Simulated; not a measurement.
All-electron atom: In I in [Kr] 4d10 5s1 5p1 6s1 (not the ground configuration). Method: scalar-relativistic Kohn-Sham, BLYP, spin-polarised, spherical densities, point nucleus; open shells are filled with parallel spins first (spin-orbit coupling, left out, can overturn this in heavy ions); computed with a radial shooting solver on a logarithmic mesh with Libxc functionals.

X-ray form factor f0, the Fourier transform of the density (f0(0) = 49):

| sin(theta)/lambda (1/angstrom) | f0 (electrons) |
|---|---|
| 0.05 | 47.507 |
| 0.1 | 45.111 |
| 0.15 | 42.503 |
| 0.2 | 39.655 |
| 0.25 | 36.798 |
| 0.3 | 34.074 |
| 0.4 | 29.262 |
| 0.5 | 25.446 |
| 0.6 | 22.568 |
| 0.8 | 18.724 |
| 1 | 16.023 |
| 1.25 | 13.075 |
| 1.5 | 10.501 |
| 2 | 7.101 |

Run time: the run behind this took 0.29 s of wall time on one thread (processor not recorded).
